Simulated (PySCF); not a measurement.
Chain-length series, n-germane amino/formyl (end groups after the name). Isolated molecules, 0 K electronic values unless said otherwise. One relaxed conformer stands for each flexible species; it need not be the lowest. Strings in code marks are SMILES.

Calculation: PBE-D3(BJ)/def2-TZVP // PBE0-D4/def2-SVP (PySCF). 

| n | species | HOMO–LUMO gap (eV) |
|---|---|---|
| 2 | `[NH2][GeH2][GeH2][CH]=O` | 2.89 |
| 3 | `[NH2][GeH2][GeH2][GeH2][CH]=O` | 2.88 |
| 4 | `[GeH2]([GeH2][NH2])[GeH2][GeH2][CH]=O` | 2.75 |
| 5 | `[NH2][GeH2][GeH2][GeH2][GeH2][GeH2][CH]=O` | 2.75 |
| 6 | `[NH2][GeH2][GeH2][GeH2][GeH2][GeH2][GeH2][CH]=O` | 2.75 |

**Question.** Fit the HOMO–LUMO gap to a + b/n by least squares and say whether a can be taken as the limit of the infinite chain.

**Answer.** a = 2.66 eV and b = 0.49 eV, with a largest residual of 0.05 eV. No, a can't be taken as that limit. The gap doesn't follow 1/n: it drops between n = 3 and n = 4 and then stays at 2.75 eV up to n = 6, while the fitted line keeps falling.
